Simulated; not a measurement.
C3H8SSi can be A, `C=C(C)S[SiH3]`, or B, `C=CSC[SiH3]`.

Program: an electronic-structure code. Geometries: PBE0-D4/def2-TZVP. ΔE: electronic, gas phase. CBS: MP2 limit from def2 TZ/QZ plus the TZ coupled-cluster correction, frozen cores. Functionals use def2-TZVPP. B3LYP here is the variant with VWN-RPA as its local correlation; programs differ in this. One conformer a species, not always the lowest.

**Question.** Which isomer does CCSD(T)/CBS put lower? Give the gap. (Best estimate.)

**Answer.** The calculation gave: A, by 78.4 kJ/mol.

**Question.** Give E(B) − E(A) in kJ/mol with B3LYP, PBE0-D4, r2SCAN-D4, PBE-D4, B2PLYP, CCSD/def2-TZVPP, CCSD(T)/def2-TZVPP. (Estimate.)

**Answer.** Computed: B3LYP 72.7, PBE0-D4 77.9, r2SCAN-D4 76.4, PBE-D4 73.8, B2PLYP 76.1, CCSD/def2-TZVPP 78.4, CCSD(T)/def2-TZVPP 78.2. None reverses the order clearly.

Largest T1 diagnostic: 0.012.

From PBE to PBE0 (25 % exact exchange), in def2-TZVPP and without D4, E(B) − E(A) moves by +4.2 kJ/mol.

Wall times of runs on species here (13 atoms): PBE-D4/def2-TZVPP single point (2 runs), 2.2 to 3.4 s each; CCSD(T)/def2-TZVPP single point (2 runs), 78 s to 4.2 min each. They ran on 4 threads of Arm Neoverse V1 or Intel Xeon 6975P-C. The hosts were shared with other jobs. The program was a development build.
